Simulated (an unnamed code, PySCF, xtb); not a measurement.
Reaction R1 → P1 + P2, each structure at its B3LYP-D3(BJ)/def2-SVP stationary point, reached from a drawn start (curvature not checked).
R1: H12Si5 (SMILES [SiH3][Si]([SiH3])([SiH3])[SiH3]), charge 0, multiplicity 1.
P1, H8Si4 (SMILES [SiH2]=[Si]([SiH3])[SiH3]) (charge 0, multiplicity 1, Z-matrix in Å and degrees):
```
Si
Si 1 2.1565
H 2 1.4874 1 122.40
H 2 1.4874 3 112.76 1 -162.65
Si 1 2.3323 2 115.97 3 22.81
H 5 1.4919 1 108.44 2 -16.93
H 5 1.4930 6 109.08 1 120.44
H 5 1.4934 6 109.36 7 117.95
Si 1 2.3323 2 115.97 3 176.20
H 9 1.4919 1 108.44 2 16.93
H 9 1.4930 10 109.08 1 -120.44
H 9 1.4934 10 109.36 11 -117.95
```
P2: SiH4 (SMILES [SiH4]), charge 0, multiplicity 1.

| level | reaction energy (eV) | minus MP2/CBS(cc-pV(T+d)Z, cc-pV(Q+d)Z) + ΔCCSD(T)/cc-pV(T+d)Z |
|---|---|---|
| GFN2-xTB | 1.185 | -0.801 |
| HF/cc-pV(Q+d)Z | 1.964 | -0.022 |
| PBE/def2-TZVPP | 1.891 | -0.095 |
| PBE-D3(BJ)/def2-TZVPP | 2.006 | 0.020 |
| BLYP/def2-TZVPP | 1.589 | -0.397 |
| BLYP-D3(BJ)/def2-TZVPP | 1.833 | -0.153 |
| r2SCAN-D3(BJ)/def2-TZVPP | 2.062 | 0.076 |
| r2SCAN-D4/def2-TZVPP | 2.054 | 0.067 |
| B3LYP-D4/def2-TZVPP | 1.960 | -0.026 |
| PBE0/def2-TZVPP | 2.044 | 0.058 |
| PBE0-D3(BJ)/def2-TZVPP | 2.164 | 0.177 |
| M06-2X/def2-TZVPP | 2.000 | 0.014 |
| wB97X-V/def2-TZVPP | 2.244 | 0.258 |
| wB97M-V/def2-TZVPP | 2.064 | 0.078 |
| MP2/cc-pV(Q+d)Z | 2.039 | 0.053 |
| MP2/CBS(cc-pV(T+d)Z, cc-pV(Q+d)Z) | 2.051 | 0.065 |
| SCS-MP2/cc-pV(D+d)Z | 1.906 | -0.080 |
| SCS-MP2/cc-pV(T+d)Z | 1.974 | -0.012 |
| CCSD/cc-pV(D+d)Z | 1.911 | -0.075 |
| MP2/CBS(cc-pV(T+d)Z, cc-pV(Q+d)Z) + ΔCCSD(T)/cc-pV(T+d)Z | 1.986 | 0.000 |

 The comparison column counts from a level with limits of its own.

P less R. No zero-point or thermal terms.

Frozen-core correlation throughout. CBS: X⁻³ extrapolation of the correlation energy, Hartree–Fock from the larger set.

Codes used: the unnamed code with Gaussian orbitals; PySCF for M06-2X and the D3/D4 terms; xtb for the GFN methods. No computed number here is a measurement.
